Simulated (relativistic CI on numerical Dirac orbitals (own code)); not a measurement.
## Level scheme of At⁵⁵⁺

These numbers are calculated, not measured: Dirac-Coulomb-Breit CI, separate exchange-only KLI orbitals for each configuration, QED by a radiative potential, unscaled Slater integrals (own radial code, finite nucleus).

Configurations in the expansion (outside the closed core [Ar]): 3d10.4s2, 3d10.4s.4p, 3d10.4p2, 3d10.4s.4d, 3d10.4s.4f, 3d10.4d2, 3d10.4p.4d, 3d10.4f2, 3d10.4p.4f, 3d10.4d.4f, 3d10.4s.5s, 3d10.4s.5p, 3d10.4s.5d, 3d10.4s.5f, 3d10.4s.5g, 3d10.4s.6s, 3d10.4s.6p, 3d10.4s.6d, 3d10.4s.6f, 3d9.4s2.4p, 3d10.4s.7s, 3d9.4s2.4d, 3d9.4s2.4f, 3d9.4s2.5s, 3d9.4s2.5p, 3d9.4s2.5d. Double excitations out of closed p, d and f shells are left out; levels of such configurations are missing from the list, as are those of other unlisted configurations, and high levels can miss mixing partners. These lack a partner that the ground configuration has and come out too high: 3d9.4s2.4p, 3d9.4s2.4d, 3d9.4s2.4f, 3d9.4s2.5s, 3d9.4s2.5p.

```tsv
No.	Configuration	Term	J	E (eV)	%	Next component (%)	Lifetime (s)
1	3d10.4s2	1S	0	0.00	99		
2	3d10.4s.4p	3P°	0	112.10	100		
3	3d10.4s.4p	3P°	1	121.52	73	27 1P°	3.36e-11
4	3d10.4p2	3P	0	256.25	69	31 1S	5.57e-12
5	3d10.4s.4p	3P°	2	321.19	100		2.30e-08
6	3d10.4s.4p	1P°	1	342.33	72	27 3P°	4.86e-13
7	3d10.4p2	3P	1	457.06	100		6.28e-13
8	3d10.4p2	1D	2	458.64	63	32 3P	1.08e-12
9	3d10.4s.4d	3D	1	519.50	100		4.16e-13
10	3d10.4s.4d	3D	2	525.07	75	23 1D	3.51e-13
11	3d10.4s.4d	3D	3	563.01	100		1.62e-12
12	3d10.4s.4d	1D	2	573.27	71	25 3D	1.33e-12
13	3d10.4p.4d	3F°	2	637.45	75	19 1D°	9.69e-12
14	3d10.4p.4d	3D°	1	659.42	52	30 1P°	3.10e-13
15	3d10.4p2	3P	2	670.46	63	36 1D	3.21e-13
16	3d10.4p2	1S	0	680.39	68	31 3P	3.50e-13
17	3d10.4p.4d	3P°	2	693.15	48	34 3D°	1.48e-12
18	3d10.4p.4d	3F°	3	693.50	51	26 1F°	2.07e-12
19	3d10.4s.4f	3F°	2	769.41	99		1.82e-12
20	3d10.4s.4f	3F°	3	769.58	70	28 1F°	2.61e-12
21	3d10.4s.4f	3F°	4	780.75	99	1 3d10.4p.4d 3F°	3.47e-12
22	3d10.4s.4f	1F°	3	786.18	68	29 3F°	2.61e-12
23	3d10.4p.4d	3D°	2	855.80	51	26 1D°	2.63e-13
24	3d10.4p.4d	3P°	0	859.72	100		2.68e-13
25	3d10.4p.4d	3P°	1	861.33	60	36 3D°	2.63e-13
26	3d10.4p.4d	3F°	3	863.80	45	30 1F°	2.58e-13
27	3d10.4p.4d	3F°	4	890.87	99	1 3d10.4s.4f 3F°	6.64e-13
28	3d10.4p.4f	3G	3	893.47	73	19 1F	1.72e-12
29	3d10.4p.4d	3P°	2	898.49	47	39 1D°	5.17e-13
30	3d10.4p.4f	3F	2	900.88	48	30 1D	1.76e-12
31	3d10.4p.4f	3D	3	909.62	52	31 3F	2.30e-12
32	3d10.4p.4f	3G	4	910.27	43	31 1G	3.13e-12
33	3d10.4p.4d	3D°	3	913.52	56	42 1F°	3.87e-13
34	3d10.4p.4d	1P°	1	916.78	66	22 3P°	4.62e-13
35	3d10.4d2	3F	2	1047.81	73	23 1D	2.15e-13
36	3d10.4d2	3P	0	1059.28	69	30 1S	2.18e-13
37	3d10.4d2	3F	3	1086.31	85	8 3d10.4p.4f 3F	3.96e-13
38	3d10.4d2	1G	4	1087.44	56	16 3d10.4p.4f 3G	4.76e-13
39	3d10.4d2	3P	2	1091.69	39	30 1D	3.73e-13
40	3d10.4d2	3P	1	1096.51	100		3.39e-13
41	3d10.4p.4f	1F	3	1104.08	34	32 3F	4.49e-13
42	3d10.4p.4f	3D	2	1108.31	44	40 3F	4.53e-13
43	3d10.4p.4f	3F	4	1109.87	62	26 3G	5.96e-13
44	3d10.4p.4f	3D	1	1110.19	100		4.85e-13
45	3d10.4p.4f	3G	5	1115.72	100		6.16e-13
46	3d10.4p.4f	3D	3	1117.40	45	29 1F	5.23e-13
47	3d10.4d2	3F	4	1117.92	45	36 3d10.4p.4f 1G	5.15e-13
48	3d10.4p.4f	1D	2	1125.19	45	29 3D	5.70e-13
49	3d10.4d2	1D	2	1143.82	43	31 3P	6.76e-13
50	3d10.4d2	3F	4	1144.37	39	31 1G	5.56e-13
51	3d10.4d2	1S	0	1152.07	69	31 3P	8.01e-13
52	3d10.4d.4f	3H°	4	1284.76	82	16 1G°	4.59e-13
53	3d10.4d.4f	3F°	2	1290.24	63	30 1D°	3.71e-13
54	3d10.4d.4f	3G°	3	1299.54	72	16 3F°	3.36e-13
55	3d10.4d.4f	1G°	4	1302.78	35	28 3G°	4.12e-13
56	3d10.4d.4f	3H°	5	1306.21	81	11 1H°	5.02e-13
57	3d10.4d.4f	3D°	1	1307.33	50	27 1P°	3.34e-13
58	3d10.4d.4f	3F°	3	1307.65	50	29 3D°	3.77e-13
59	3d10.4d.4f	3P°	2	1312.64	53	28 3D°	3.62e-13
60	3d10.4d.4f	3G°	4	1336.38	58	33 1G°	8.69e-13
61	3d10.4d.4f	3D°	2	1339.26	44	29 3F°	8.92e-13
62	3d10.4d.4f	3F°	3	1339.31	34	30 3D°	8.06e-13
63	3d10.4d.4f	3H°	6	1341.15	100		1.92e-12
64	3d10.4d.4f	3F°	4	1343.43	71	15 1G°	1.18e-12
65	3d10.4d.4f	3G°	5	1345.24	55	27 1H°	7.70e-13
66	3d10.4d.4f	3P°	1	1345.85	61	38 3D°	8.53e-13
67	3d10.4d.4f	3P°	0	1346.16	100		8.65e-13
68	3d10.4d.4f	3P°	2	1353.25	44	31 1D°	1.01e-12
69	3d10.4d.4f	1F°	3	1358.92	53	41 3D°	9.25e-13
70	3d10.4d.4f	1H°	5	1361.63	61	38 3G°	8.20e-13
```

Energies count from the lowest computed level; ° marks odd parity; lifetimes are radiative, by E1, M1, E2, M2, E3 decay to levels of this space only; some are left blank where a channel outside the calculation adds to the decay or the decay crosses a small, uncertain gap.

The mean weight of the leading LS term, summed over parents, in these 70 levels is 67 %, and that of the leading jj configuration (from the same eigenvectors) 93 %, so jj coupling describes them better and the LS labels are nominal.

At this charge energies of transitions that change n are usually good to better than 1 %, and those within a shell (Δn = 0) to a few per cent.

LS names give the leading component of a level, which can be under half, so a name can repeat, a term be missing and a line seem to break the LS rules.

Time and hardware: the run behind this needed 2.8 s (wall time) on one thread of Intel Xeon Platinum 8259CL (Skylake/Cascade Lake). The host was shared, so the time is rough.
